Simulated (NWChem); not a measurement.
System: C$_{2}$H$_{6}$O$_{2}$Si; SMILES O=CCO[SiH3]

The following NWChem deck was run.

```
start job
memory heap 200 mb stack 900 mb global 1100 mb
geometry units angstroms noautoz
  O     -0.759352     2.415815     0.000000
  C      0.379373     2.019883     0.000000
  C      0.799881     0.561341     0.000000
  O     -0.312465    -0.289741     0.000000
  Si    -0.190305    -1.950652     0.000000
  H      1.247012     2.720671     0.000000
  H      1.445887     0.407834     0.883771
  H      1.445887     0.407834    -0.883771
  H     -1.576189    -2.467914     0.000000
  H      0.540527    -2.433160     1.206695
  H      0.540527    -2.433160    -1.206695
end
basis spherical
  * library def2-tzvp
end
dft
  xc xctpssh
  iterations 150
  semidirect filesize 400000000
  mulliken
end
task dft energy
```

The geometry was optimised at B3LYP/6-31G* (spherical d).

**Question.** Predict the main results of this run. (TPSSh/def2-TZVP.) Quantities: energy (Ha); highest occupied level (eV); orbital gap (eV); dipole (D).

**Answer.** 
```yaml
energy (Ha): -519.90
highest occupied level (eV): -6.78
orbital gap (eV): 5.38
dipole (D): 3.30
```
